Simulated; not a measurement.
Start from `C=CCC` and change one atom or group to get `CC/C=[CH]/[AlH2]`.

PBE0-D4/def2-TZVP geometries, multiplicity 1. Each molecule was computed in one conformer, which needn't be the lowest.

| property | `C=CCC` |
| --- | --- |
| size of the dipole moment (PBE/def2-TZVPP) / D | 0.43 |
| HOMO energy (ωB97M-V/def2-TZVPP) / eV | -9.64 |
| LUMO energy (PBE/def2-TZVPP) / eV | -0.65 |
| LUMO energy (PBE0/def2-TZVPP) / eV | 0.39 |
| HOMO–LUMO gap (PBE0/def2-TZVPP) / eV | 7.76 |
| HOMO–LUMO gap (ωB97M-V/def2-TZVPP) / eV | 12.07 |

(1) What does the change do to each property? (Estimate.)

## Answers

(1) The program gave:
```tsv
property	`CC/C=[CH]/[AlH2]`	shift
size of the dipole moment (PBE/def2-TZVPP) / D	1.70	1.27
HOMO energy (ωB97M-V/def2-TZVPP) / eV	-9.85	-0.21
LUMO energy (PBE/def2-TZVPP) / eV	-2.28	-1.63
LUMO energy (PBE0/def2-TZVPP) / eV	-1.47	-1.86
HOMO–LUMO gap (PBE0/def2-TZVPP) / eV	6.17	-1.59
HOMO–LUMO gap (ωB97M-V/def2-TZVPP) / eV	10.06	-2.01
```

With PBE0 the HOMO falls by 0.27 eV and the LUMO falls by 1.86 eV, so the gap narrows by about 1.59 eV. PBE moves the HOMO by -0.35 eV and ωB97M-V by -0.21 eV. Dipoles are sizes alone; their direction can turn.

Positive LUMOs are unbound, so they and the gaps depend on the basis.

Wall-clock times of runs on species here (12 to 14 atoms): PBE0-D4/def2-TZVPP single point (2 runs), 1.9 to 3.4 s each on 2 to 4 threads; PBE0-D4/def2-TZVP vibrational analysis, 1.8 min on 2 threads. The processor was Arm Neoverse V1 (where recorded). Some hosts were shared with other jobs. The program was a development build.
